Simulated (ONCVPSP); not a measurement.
## Before and after: ONCV potential for francium

Fr, optimised norm-conserving Vanderbilt (ONCV), made with ONCVPSP 4.0.1 (LDA (Perdew-Zunger), fully relativistic). Core [Xe] 4f14 5d10, reference 6s2 6p6 (charge +1). Waves: 6s: rc 2.60 bohr, ncon 4, nbas 9, qcut 5.1 1/bohr, 2 projectors, debl 2 Ha; 6p: rc 2.20 bohr, ncon 3, nbas 6, qcut 4.2 1/bohr, 1 projector; d scattering state at 0.24 Ha: rc 2.25 bohr, ncon 3, nbas 6, qcut 3.8 1/bohr, 3 projectors, debl 3.4 Ha. Local part: polynomial inside 1.90 bohr (lpopt 2, dvloc0 0 Ha). Core correction: Teter function, fcfact 1.75, rcfact 1.6.

Open shells are filled in proportion to 2j + 1.

In the d channel the program set the typed energies aside and used 0.050, 3.450, 6.850 Ha (j = l + 1/2; the other j can differ).

Change: s: qcut 4.3; p: qcut 3.5; d: qcut 3.2.

Cutoffs: the cutoffs (Ha) at which the residual kinetic energy of the hardest occupied pseudo-wave falls to 1 and 0.1 mHa per electron; they do not see the model core or the augmentation charge, which bear on the density cutoff. Errors are all-electron minus pseudo energies relative to the spin-unpolarised reference configuration.

**Question.** How do hardness, ghosts and transferability respond?

**Answer.** The potential gets harder (8.3 Ha and 21 Ha → 10 Ha and 25 Ha); of the 4 tests that both files solve, the error grows in 1 and shrinks in 0 by more than 15 % and 0.3 meV (median size 0.2 → 0.4 meV); neither file shows a bound ghost.

| quantity | base | changed |
| --- | --- | --- |
| cutoff, loose | 8.3 Ha | 10 Ha |
| cutoff, tight | 21 Ha | 25 Ha |
| loose cutoff by channel | s 8.3 Ha, p 7.6 Ha | s 6.7 Ha, p 10 Ha |
| bound ghosts | none | none |
| GHOST(+) flags under 300 eV | s at 124.8 eV | s at 97.4 eV |
| error for 6s2 6p6 7s1, meV [ΔE -4.19 eV] | -0.2 | +0.3 |
| error for 6s2 6p6 7s0.5, meV [ΔE -2.57 eV] | 0.0 | +0.3 |
| error for 6s2 6p6 7p1, meV [ΔE -2.49 eV] | +7.5 | +9.4 |
| error for 6s2 6p6 6d0.5 7s0.5, meV [ΔE -3.19 eV] | +0.2 | +0.5 |
| s: phases at 2.63 bohr within 0.05 rad from the reference energy up to (Ha; the scan ends near 5) | 3.9 | 3.2 |
| p3/2: phases at 2.23 bohr within 0.05 rad from the reference energy up to (Ha; the scan ends near 5) | 0.9 | 0.7 |
| p1/2: phases at 2.23 bohr within 0.05 rad from the reference energy up to (Ha; the scan ends near 5) | 0.8 | 0.7 |
| d5/2: phases at 2.28 bohr within 0.05 rad from the reference energy up to (Ha; the scan ends near 5) | 4.9 | 4.9 |
| d3/2: phases at 2.28 bohr within 0.05 rad from the reference energy up to (Ha; the scan ends near 5) | 4.8 | 4.8 |
| rms error of d²Exc/dni dnj with the model core, mHa | 5.66 | 5.52 |

Base: The cutoffs count occupied waves only; projector 3 of the d channel, the hardest unoccupied one, needs 62 Ha at the loose tolerance. Changed file: The cutoffs count occupied waves only; projector 3 of the d channel, the hardest unoccupied one, needs 59 Ha at the loose tolerance.

Cost: of two timed runs behind this, the shorter took 7.5 s of wall time and the longer 7.7 s, on one thread (processor not recorded).
